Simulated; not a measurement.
Harmonic frequencies (cm⁻¹) at PBE0-D4/def2-TZVP from the program: 38, 92, 110, 272, 289, 342, 399, 445, 447, 583, 658, 695, 744, 847, 848, 934, 935, 1225, 1845, 2194, 2205, 2219, 2220, 2725.

Q: Which molecule is it?
A. `[SeH][SiH]1[NH][AlH]1`
B. `[TeH]B1CS1`
C. `OC[SiH2]S`
D. `[SiH3][Al]1[BH][SiH2]1`

A: D.

Wall times of runs on species here: PBE0-D4/def2-TZVP vibrational analysis (4 runs), 88 s to 2.6 min each. They ran on 2 to 4 threads of Arm Neoverse V2 (where recorded). Some shared hosts; development build.
